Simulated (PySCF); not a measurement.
Vibration and rotation of BAt

RHF-CCSD(T) constants of BAt, ¹Σ⁺ (singlet), closed shell (basis B def2-TZVPP, At def2-TZVPP with ECP60; scalar-relativistic core potentials; PySCF 2.14; masses 11.0093 and 209.9871 u):

```
ωe           : 544.1 cm⁻¹
ωexe         : 2.43 cm⁻¹
Be           : 0.32469 cm⁻¹
αe           : 0.00227 cm⁻¹
De to B + At : 3.35 eV
```

**Question.** What force constant and bond length do these constants imply?

**Answer.** Reduced mass μred = 10.461 u; k = 5.8918×10⁻⁷·μred·ωe² (u, cm⁻¹, mdyn/Å) = 1.82 mdyn/Å; Re = √(16.8576/(μred·Be)) (u, cm⁻¹, Å) = 2.228 Å.

**Question.** Estimate the centrifugal constant D from the Kratzer relation and find the Dunham coefficient a1.

**Answer.** D = 4Be³/ωe² = 4.62e-07 cm⁻¹; a1 = −1 − αeωe/(6Be²) = -2.95.

Correlated steps freeze 5 core orbitals. Spin–orbit coupling is left out, which matters for elements this heavy, above all for dissociation energies. Where the molecule has an RHF reference, its open-shell atoms are computed with UHF.
